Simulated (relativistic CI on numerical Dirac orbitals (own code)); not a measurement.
Radial Dirac CI calculation of Fr38+: levels, rates and radial parameters.

Command:

```sh
python run_levels.py task.json out
```

Input:

```
atom Fr  Z=87  charge=38  electrons=49
nucleus A=223  rms_radius_fm=5.6951
hamiltonian dirac-coulomb  breit=on  qed=on  c_scale=1
orbitals kli  potential=per-configuration
slater_scale 1
correlation none
mixing on
configurations
  [Kr] 4d10 4f3
  [Kr] 4d9 4f4
  [Kr] 4d10 4f2 5s
  [Ar] 3d10 4s2 4p5 4d10 4f4
  [Kr] 4d10 4f2 5p
  [Kr] 4d10 4f 5s2
  [Kr] 4d10 4f 5s 5p
  [Ar] 3d10 4s 4p6 4d10 4f4
  [Kr] 4d10 4f2 5d
  [Kr] 4d9 4f3 5s
  [Kr] 4d10 4f 5p2
  [Kr] 4d10 4f 5s 5d
  [Kr] 4d9 4f2 5s2
  [Kr] 4d10 4f2 5f
  [Kr] 4d10 4f 5p 5d
  [Kr] 4d9 4f2 5s 5p
  [Kr] 4d10 4f2 5g
  [Kr] 4d10 4f2 6s
  [Kr] 4d10 4f 5d2
  [Ar] 3d10 4s2 4p5 4d10 4f3 5s
  [Kr] 4d10 4f2 6d
  [Kr] 4d10 4f2 6g
  [Kr] 4d10 4f2 7s
  [Ar] 3d10 4s 4p6 4d10 4f2 5s2
  [Kr] 4d10 4f2 7d
  [Ar] 3d10 4s 4p6 4d10 4f2 5p2
end
```

Hardware: one thread of Intel Xeon Platinum 8488C, on a shared host. Rates were computed among at most 500 levels.

(1) How large is the problem, and how long does it take?

Answers

(1) 5969 determinants at the lowest M give 5969 levels; 205 SCF iterations in all; about 5.9 s of CPU and 0.25 GiB at the peak.
